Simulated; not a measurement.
Reactions of CH$_{10}$BNSi$_{2}$ (`CB(N)[SiH2][SiH3]`).

Gas-phase electronic energies from the program, PBE0-D4/def2-TZVP geometries. CCSD(T)/CBS is the MP2 limit (def2-TZVPP, def2-QZVPP) plus CCSD(T) − MP2 in def2-TZVPP, frozen cores. This one scheme is used for every species. DFT in def2-TZVPP. For Ga outer-core shells are correlated without core-valence functions, which leaves a few kJ/mol of doubt a bond. Scalar relativity is left out up to krypton. Each species was taken in one conformer, which may not be the lowest. Close contacts that the SMILES don't draw, and that count in the energies: S···B 2.17 Å in `BC=S`; S···B 2.18 Å in `[SiH3][SiH2]BC=S`.

```tsv
reaction	CCSD/CBS(def2) (kcal/mol)	r2SCAN-D4 (kcal/mol)	CCSD(T)/CBS(def2) (kcal/mol)
`CB(N)[SiH2][SiH3]` + `C#C[SiH2]S` → `C#C[SiH2]S[SiH3]` + `CB(N)[SiH3]`	-13.7	-12.7	-13.7
`CB(N)[SiH2][SiH3]` + `BC=C` → `C=CB[SiH2][SiH3]` + `CBN`	-0.6	-1.4	-0.6
`CB(N)[SiH2][SiH3]` + `[OH][Ga]([OH])[OH]` → `[OH][Ga]([OH])[O][SiH3]` + `CB(N)[SiH3]`	-22.7	-19.8	-21.6
`CB(N)[SiH2][SiH3]` + `C=[N][GaH2]` → `C=[N][GaH][CH3]` + `NB[SiH2][SiH3]`	1.4	3.2	1.5
`CB(N)[SiH2][SiH3]` + `[AlH3]` → `[AlH2][SiH2][SiH3]` + `CBN`	-6.8	-6.9	-6.4
`CB(N)[SiH2][SiH3]` + `CBO` → `CBO[SiH2][SiH3]` + `CBN`	-20.6	-18.2	-19.6
`CB(N)[SiH2][SiH3]` + `BC=S` → `[SiH3][SiH2]BC=S` + `CBN`	-2.9	-4.1	-3.3
`CB(N)[SiH2][SiH3]` + `BN=CO` → `B/N=C(/O)[SiH3]` + `CB(N)[SiH3]`	4.0	5.4	4.0
`CB(N)[SiH2][SiH3]` + `O[SiH](F)[SiH3]` → `F[SiH]([SiH3])O[SiH3]` + `CB(N)[SiH3]`	-23.6	-20.7	-22.6
`CB(N)[SiH2][SiH3]` + H₂ → `CBN` + `[SiH3][SiH3]`	-8.9	-6.1	-7.2
```

Largest T1 diagnostic: 0.021, for `BC=S`.

Wall times of runs on species here (2 to 15 atoms): PBE0-D4/def2-TZVPP single point (24 runs), 0.05 to 5.5 s each; PBE0-D4/def2-TZVP vibrational analysis (17 runs), 0.15 s to 5 min each. They ran on 2 to 4 threads of various AMD EPYC, Arm Neoverse and Intel Xeon processors (where recorded). Some hosts were shared, and the program was a development build.
